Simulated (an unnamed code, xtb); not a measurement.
PBE against PBE0 for CH12Si4 (SMILES C[Si]([SiH3])([SiH3])[SiH3]), multiplicity 1. Each level is taken at its own relaxed geometries (xtb for GFN2-xTB; the unnamed code for the rest; where no basis is named, def2-TZVP; DFT functionals carry a dispersion term only where D3 is named).

The structure compared is the lowest at PBE0 among those that both levels reach and that pass the checks made (modes over 15 cm⁻¹, clear bonding, no singlet with degenerate open orbitals and, where defined, T1 under 0.022 for singlets or 0.03 for open shells and <S²> within 0.1 of the pure value). Its geometry at PBE0:

```xyz
17

C     -0.1940    -0.3126     2.0318
Si    -0.0162    -0.0261     0.1702
Si    -0.0183     2.2654    -0.3234
Si    -1.7860    -1.0249    -0.9981
Si     1.9901    -0.9410    -0.6246
H     -1.1292     0.1141     2.4010
H     -0.1929    -1.3807     2.2602
H      0.6312     0.1531     2.5751
H      0.1220     2.4790    -1.7895
H     -1.2885     2.9020     0.1247
H      1.1103     2.9553     0.3620
H     -3.0933    -0.4572    -0.5645
H     -1.8178    -2.4944    -0.7551
H     -1.6360    -0.7942    -2.4606
H      2.0384    -2.4087    -0.3736
H      3.1610    -0.3182     0.0540
H      2.1194    -0.7109    -2.0892
```
Charge 0, spin multiplicity 1.

```json
[
 {"quantity": "mean C–H bond (Å)", "GFN2-xTB": "1.087", "PBE": "1.099", "PBE0": "1.092", "PBE − PBE0": "+0.007"},
 {"quantity": "mean C–Si bond (Å)", "GFN2-xTB": "1.923", "PBE": "1.904", "PBE0": "1.892", "PBE − PBE0": "+0.012"},
 {"quantity": "mean Si–H bond (Å)", "GFN2-xTB": "1.466", "PBE": "1.498", "PBE0": "1.489", "PBE − PBE0": "+0.009"},
 {"quantity": "mean Si–Si bond (Å)", "GFN2-xTB": "2.340", "PBE": "2.353", "PBE0": "2.344", "PBE − PBE0": "+0.009"},
 {"quantity": "highest mode (cm⁻¹)", "GFN2-xTB": "3029", "PBE": "3058", "PBE0": "3138", "PBE − PBE0": "-80"},
 {"quantity": "harmonic zero-point energy (kcal/mol)", "GFN2-xTB": "67.91", "PBE": "68.28", "PBE0": "70.40", "PBE − PBE0": "-2.12"}
]
```

The ab initio and DFT runs are restricted. Only some starts were tried; other isomers or loose complexes may lie lower. Modes are matched by rank, not by symmetry. 

PBE0 is itself an approximate functional, so these are differences between two approximations. Differences are taken before rounding.
Bonds are judged by distance (1.2 times the sum of covalent radii, 1.32 for bridging hydrogen, 1.5 where pieces are held stiffly; atoms across a flat four-ring of two O, N, S or halogen bridges, and doubly bridged s-block atoms, are not joined).
